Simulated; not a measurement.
An input meant for SiMeF3 (CH₃F₃Si) (charge 0, singlet).

```yaml
crystal:
  periodic: [false, false, false]
  atoms:
    - {symbol: Si, position_ang: [-0.003361, 0.005069, -1.591051]}
    - {symbol: C, position_ang: [0.004033, -0.006053, 1.894403]}
    - {symbol: H, position_ang: [-1.953767, 0.059769, 2.632965]}
    - {symbol: H, position_ang: [1.044281, 1.654366, 2.631756]}
    - {symbol: H, position_ang: [0.926222, -1.739296, 2.621192]}
    - {symbol: F, position_ang: [2.835773, -0.064976, -2.736077]}
    - {symbol: F, position_ang: [-1.362756, 2.506429, -2.718851]}
    - {symbol: F, position_ang: [-1.490425, -2.415308, -2.734336]}
basis:
  gaussian: {orbitals: def2-mTZVPP}
hamiltonian: {xc: {name: B3LYP5}, pseudopotentials: {relativity: scalar}}
scf: {lower_state_search: light}
output: {forces: true}
```

```sh
$ dft run in.yaml --threads 4 --pin off --events-out ev --progress --plain --max-ram 3916MiB
```

Output, abridged:

```
Functional definition: B3LYP5
1063 factors; their error is unknown
mean field evaluation 1: about -17090.9230 eV, gradient 9.2e1 eV
mean field evaluation 2: about -15887.4841 eV, gradient 3.8e2 eV
mean field evaluation 4: about -16470.1903 eV, gradient 3.6e2 eV
mean field evaluation 8: about -17097.0493 eV, gradient 4.9e1 eV
mean field evaluation 16: about -17111.3073 eV, gradient 8.5e-3 eV
mean field evaluation 32: about -17109.3912 eV, gradient 2.1e1 eV
mean field evaluation 64: about -17111.2809 eV, gradient 4.5e-1 eV
mean field -17111.30729379 eV, -628.8289445860 hartree, gradient 1.7e-5 eV, S^2 0.000000; 10 other end points of the search recorded, 0 dependent functions left out
reference -17111.30756641 eV, -628.8289546046 hartree; 25, 25 occupied and 108, 108 virtual orbitals, 1063 factors
Total energy: -17111.30756641 eV, -628.8289546046 hartree
Relativity: scalar
Atom 0 at    -0.003361     0.005069    -1.591051 Å, force    -0.003738     0.005557    -1.733757 eV/Å
Atom 1 at     0.004033    -0.006053     1.894403 Å, force     0.006191    -0.009254     2.913242 eV/Å
Atom 2 at    -1.953767     0.059769     2.632965 Å, force     2.695177    -0.090068    -1.182021 eV/Å
Atom 3 at     1.044281     1.654366     2.631756 Å, force    -1.432569    -2.285576    -1.180425 eV/Å
Atom 4 at     0.926222    -1.739296     2.621192 Å, force    -1.270101     2.386861    -1.165881 eV/Å
Atom 5 at     2.835773    -0.064976    -2.736077 Å, force    -1.751270     0.042978     0.786869 eV/Å
Atom 6 at    -1.362756     2.506429    -2.718851 Å, force     0.838751    -1.543381     0.776209 eV/Å
Atom 7 at    -1.490425    -2.415308    -2.734336 Å, force     0.917558     1.492883     0.785763 eV/Å
Dipole moment:     0.005653    -0.008474     2.651479 e Å
```

Problem. Something in this input is off. What?

Solution. The coordinates are in bohr but typed as ångström. The calculation finished and met its thresholds. The result belongs to that input, not to the species as meant.

Timing: the run behind this (8 atoms in its input) took 4.7 s (wall time) on 4 threads of Arm Neoverse V2. The host was shared with other jobs. The program was a development build.
